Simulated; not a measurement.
Values are calculated unless marked as measured or tabulated.
All-electron atom: Yb+ in [Kr] 4d10 4f14 5s2 5p5 6s1 5d1 (not the ground configuration).

Code: a radial shooting solver on a logarithmic mesh with Libxc functionals. Model: scalar-relativistic Kohn-Sham, SOGGA, spin-polarised, spherical densities, finite nucleus; open shells are filled with parallel spins first (spin-orbit coupling, left out, can overturn this in heavy ions); Fermi nuclear charge, rms radius 5.3108 fm.

Energy parts (Ry):
total: -28103.9977
kinetic: 30617.1438
electron-nucleus: -69137.1475
Hartree: 10991.1460
exchange-correlation: -575.1399

Orbitals (lengths in bohr, moments of r in powers of bohr):
orbital,occ.,eigenvalue (Ry),<1/r>,<r^2>
1s up,1,-4499.119,80.59,0.0005303
1s down,1,-4499.112,80.59,0.0005303
2s up,1,-762.9219,18.79,0.008215
2s down,1,-762.9166,18.79,0.008215
2p up,3,-672.6917,17.26,0.006716
2p down,3,-672.6851,17.26,0.006716
3s up,1,-172.4829,6.943,0.05373
3s down,1,-172.4812,6.942,0.05373
3p up,3,-145.2724,6.464,0.05422
3p down,3,-145.2701,6.464,0.05422
3d up,5,-112.0914,6.123,0.04511
3d down,5,-112.0879,6.123,0.04511
4s up,1,-34.48939,2.934,0.2692
4s down,1,-34.48519,2.934,0.2691
4p up,3,-25.55795,2.677,0.3062
4p down,3,-25.55299,2.677,0.3060
4d up,5,-13.79361,2.365,0.3653
4d down,5,-13.78543,2.366,0.3646
4f up,7,-0.95486,1.735,0.8299
4f down,7,-0.92335,1.752,0.7882
5s up,1,-4.79445,1.101,1.632
5s down,1,-4.70567,1.107,1.618
5p up,3,-2.75434,0.9105,2.336
5p down,2,-2.64683,0.9169,2.307
5d up,1,-0.62301,0.5201,7.511
5d down,0,-0.48726,0.5227,7.574
6s up,1,-0.77727,0.3756,12.60
6s down,0,-0.64056,0.3726,12.86
6p up,0,-0.46081,0.2887,21.29

The highest occupied level is 5d up at -8.477 eV. The configuration is held as typed, so some empty levels lie below it. Summed over all electrons, <r^2> = 53.28 bohr^2, which gives a Langevin (diamagnetic) susceptibility term of -42.2 x 10^-6 cm^3/mol. Spin moment in Bohr magnetons: 3. The density falls to 0.001 e/bohr^3 at r = 4.45 bohr.

The calculation behind this took 0.44 s (wall time) on one thread (processor not recorded).
